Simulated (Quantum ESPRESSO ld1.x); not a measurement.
The mendelevium ion Md97+, configuration [He] 2s2 (the NIST ground configuration).

Calculated with ld1.x of Quantum ESPRESSO 7.5: scalar-relativistic Kohn-Sham, B86b exchange with PBE correlation, spin-unpolarised, spherical densities, point nucleus.

Energy parts (hartree):
total: -15144.776
kinetic: 21975.835
electron-nucleus: -37321.080
Hartree: 312.745
exchange-correlation: -112.277

Orbitals (lengths in bohr, moments of r in powers of bohr; r(90%) holds 90 % of the orbital's charge):
\begin{tabular}{lrrrrr}
orbital & occ. & eigenvalue (hartree) & <1/r> & r(90%) & <r^4> \\ \hline
1s & 2 & -5922.11 & 148.5 & 0.0220 & 1.138e-07 \\
2s & 2 & -1508.75 & 36.23 & 0.0749 & 0.00001305 \\
\end{tabular}

The highest occupied level is 2s at -41055 eV. The density falls to 0.001 e/bohr^3 at r = 0.20 bohr.

Cost: the calculation behind this needed 0.71 s (wall time) on one thread of Intel Xeon at 2.6 GHz. The host was shared with other jobs.
